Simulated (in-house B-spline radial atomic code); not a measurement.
**B3LYP (VWN-RPA) excitations of neutral radon**

Method: B3LYP (VWN-RPA). Computed with a B-spline radial code for spherical atoms: linear response of the closed shell [Xe] 4f14 5d10 6s2 6p6 with the functional's adiabatic kernel; scalar-relativistic (spin-free one-electron X2C), finite nucleus, no spin-orbit coupling, no double excitations, S, P, D and F terms only; shells from n = 4 respond. Only terms of natural parity with L up to 3 were computed.

Spin-orbit coupling is strong here, so these LS terms don't match observed levels.

Command:
```bash
python run_td.py task.json out
```
Settings (radii: box in bohr, nucleus in fm):
```
Z                        86
electrons                86
configuration            [Xe] 4f14 5d10 6s2 6p6
hamiltonian              x2c
method                   b3lyp
box_radius               75
rms_radius               5.6915
intervals                76
```

Time taken, with all properties: 12 s on 1 thread of Arm Neoverse N1, with other jobs on the host.

The lowest states, in the order of their Tamm-Dancoff energies; the method's threshold (minus the highest occupied level) is 8.688 eV. Labels give the largest channel, * marks a mixed state, and oscillator strengths are full-response dipole values. Semilocal kernels can invert the small singlet-triplet splittings of Rydberg terms. Energies in eV:

```
     state  full response  Tamm-Dancoff  oscillator strength
6p → 7s 3P          7.125         7.132                    -
6p → 7s 1P          7.306         7.315                0.389
6p → 7p 3S              ?             ?                    -
6p → 7p 3D          8.329         8.330                    -
6p → 7p 1D              ?             ?                    -
```

(1) Where does 6p → 7p 1D lie?

(2) Where does 6p → 7p 3S lie?

(3) How large is the singlet-triplet splitting of 6p → 7s (P terms) in Tamm-Dancoff?

(4) What polarisabilities and dispersion coefficient does the method give?

Results:

(1) At 8.332 eV in full response, 8.333 eV in Tamm-Dancoff.

(2) At 8.302 eV in full response, 8.304 eV in Tamm-Dancoff.

(3) 0.183 eV, from the unrounded values.

(4) Dipole 34.87 bohr³, quadrupole 299.7 bohr⁵, C6 428.9 hartree·bohr⁶ for two such species. Recommended dipole value: 35 ± 2 bohr³ (Schwerdtfeger and Nagle, table of static dipole polarizabilities (2023 update)), which includes relativity and correlation.
